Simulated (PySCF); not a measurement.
Compound: C7H13NSi.
Z-matrix (Å and degrees, PBE0-D3(BJ)/def2-SVP geometry), rows numbered from 1:
```
C 
C   1  1.3425
Si  2  1.8806  1  117.51
N   3  1.7470  2  107.11  1    11.07
C   4  1.2630  3  132.44  2   144.01
C   5  1.4984  4  128.65  3     0.23
C   2  1.4849  1  121.26  3  -177.82
C   7  1.5087  2  121.91  1   155.42
C   8  1.4920  7   60.49  2   110.21
H   1  1.0972  2  121.25  3   177.94
H   1  1.0935  2  121.14  3    -1.91
H   3  1.5043  2  110.13  1   136.61
H   3  1.4964  2  111.13  1  -105.35
H   5  1.1111  4  117.64  3   179.43
H   6  1.1020  5  110.21  4  -128.67
H   6  1.0986  5  112.53  4    -6.26
H   6  1.1032  5  109.31  4   114.83
H   7  1.0959  2  113.64  1    10.00
H   8  1.0947  7  118.03  9  -108.19
H   8  1.0930  7  117.76  9   109.36
H   9  1.0931  7  117.23  8  -109.24
H   9  1.0932  7  117.81  8   108.32
```

Level: PBE0/pcSseg-1 in PySCF, non-relativistic, on one gas-phase PBE0-D3(BJ)/def2-SVP geometry that isn't relaxed in the solvent. The solvent is an IEF-PCM continuum (Bondi radii, 1.10 Å for H, scaled by 1.2). The model holds no explicit solvent molecules, cavitation or dispersion.

Gas phase at PBE0/pcSseg-1: HOMO -6.81 eV, LUMO -0.60 eV, dipole 1.71 D.

Question: What does the continuum do to the energy, the frontier levels and the dipole at PBE0/pcSseg-1 in tetrahydrofuran and acetonitrile?

Answer: 
```json
{"solvent": "tetrahydrofuran", "ε": "7.426", "E(solvent) − E(gas) (kJ/mol)": "-15.28", "polarisation term (kJ/mol)": "-17.49", "distortion of the solute (kJ/mol)": "2.21", "HOMO (eV)": "-6.86", "LUMO (eV)": "-0.56", "dipole (D)": "2.23"}
{"solvent": "acetonitrile", "ε": "35.69", "E(solvent) − E(gas) (kJ/mol)": "-18.79", "polarisation term (kJ/mol)": "-22.21", "distortion of the solute (kJ/mol)": "3.42", "HOMO (eV)": "-6.89", "LUMO (eV)": "-0.57", "dipole (D)": "2.36"}
```

The polarisation term is half the interaction of the solute with the surface charges that it induces; the rest is the cost of distorting the solute's density. The sum is the electrostatic part of solvation alone. From tetrahydrofuran to acetonitrile the lowering changes by a factor 1.23, Onsager's factor (ε − 1)/(2ε + 1) by 1.18 and ε itself by 4.8.

Question: Which radius a makes the point-dipole formula ΔE = −[(ε − 1)/(2ε + 1)]·μ²/a³ give the value in acetonitrile, with the gas-phase dipole?

Answer: μ = 0.671 au and |ΔE| = 0.00716 Eh give a = 1.65 Å; the farthest nucleus lies 4.55 Å from the centroid of the nuclei, so such a sphere wouldn't even hold the nuclei. The formula assumes a rigid point dipole at the centre of a sphere.

Question: Which ESP-fitted charges (PBE0/pcSseg-1) respond most in acetonitrile (means over atoms taken as equivalent)?

Answer: 
| atoms | environment | gas (e) | solvent (e) | change |
| --- | --- | --- | --- | --- |
| N4 | C=N nitrogen | -0.724 | -0.822 | -0.098 |
| C5 | C=N carbon | +0.526 | +0.579 | +0.053 |
| Si3 | SiH2 silicon | +0.801 | +0.848 | +0.047 |
| C2 | fully substituted alkene carbon | -0.143 | -0.174 | -0.031 |
| C1 | terminal =CH2 carbon | -0.361 | -0.381 | -0.020 |
| H18 | methine hydrogen | +0.153 | +0.168 | +0.015 |
| H10 | vinylic hydrogen | +0.152 | +0.166 | +0.014 |
| H20/H21 | methylene hydrogen | +0.151 | +0.163 | +0.012 |
| C8/C9 | three-membered-ring carbon | -0.295 | -0.305 | -0.010 |
| C7 | allylic carbon | -0.104 | -0.114 | -0.010 |
| H15/H16/H17 | methyl hydrogen | +0.122 | +0.130 | +0.008 |
| H14 | hydrogen on a C=N carbon | -0.013 | -0.007 | +0.006 |

Question: Which Mayer bond orders change most in acetonitrile?

Answer: 
```tsv
bond	length (Å)	gas	solvent	change
N4–C5	1.263	1.942	1.907	-0.035
C5–C6	1.498	1.036	1.052	+0.016
C1–C2	1.343	1.965	1.953	-0.012
Si3–H12	1.504	0.887	0.896	+0.009
Si3–N4	1.747	0.956	0.962	+0.006
C6–H17	1.103	0.941	0.935	-0.006
C6–H15	1.102	0.945	0.940	-0.005
C1–H11	1.093	0.924	0.928	+0.004
```

Question: How do the nuclear quadrupole coupling constants eQVzz/h respond in acetonitrile?

Answer: 
```tsv
nucleus	Q (barn)	gas (MHz)	solvent (MHz)	η gas	η solvent
14N at N4	0.02044	-4.75	-4.57	0.57	0.52
```

Cost: 3 timed runs behind this (PBE0/pcSseg-1 NMR shielding; inputs of 22 atoms) took 34 to 37 s of wall time each, on one thread of Arm Neoverse V2. The hosts were shared, so the times are rough.
